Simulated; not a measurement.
Input:

Input:
```yaml
crystal:
  periodic: [false, false, false]
  atoms:
    - {symbol: C, position_ang: [1.36563679, -0.48075462, 0.00697094]}
    - {symbol: C, position_ang: [0.34920949, 0.62843956, 0.16811346]}
    - {symbol: F, position_ang: [0.71559540, 1.72068058, -0.57423146]}
    - {symbol: F, position_ang: [0.34914891, 1.08168813, 1.45405230]}
    - {symbol: C, position_ang: [-1.07771802, 0.24499620, -0.24120055]}
    - {symbol: O, position_ang: [-1.37221606, -1.02535858, 0.27795056]}
    - {symbol: H, position_ang: [1.03570163, -1.33891453, 0.58433405]}
    - {symbol: H, position_ang: [2.33202026, -0.13766172, 0.36774174]}
    - {symbol: H, position_ang: [1.44073996, -0.75042842, -1.04206517]}
    - {symbol: H, position_ang: [-1.75873133, 1.01398159, 0.14597438]}
    - {symbol: H, position_ang: [-1.12000391, 0.25171548, -1.34001562]}
    - {symbol: H, position_ang: [-2.30452439, -1.21615389, 0.13325997]}
basis:
  gaussian:
    orbitals: def2-TZVP
hamiltonian:
  xc: b3lyp
  dispersion: d3bj
relax: {f_tol: 0.002, max_steps: 150}
```

Task: Which total energy does the run end on?

Result: -393.02677 Eh (B3LYP-D3(BJ)/def2-TZVP). The basis has 222 functions. The run takes very roughly 100 core-seconds.
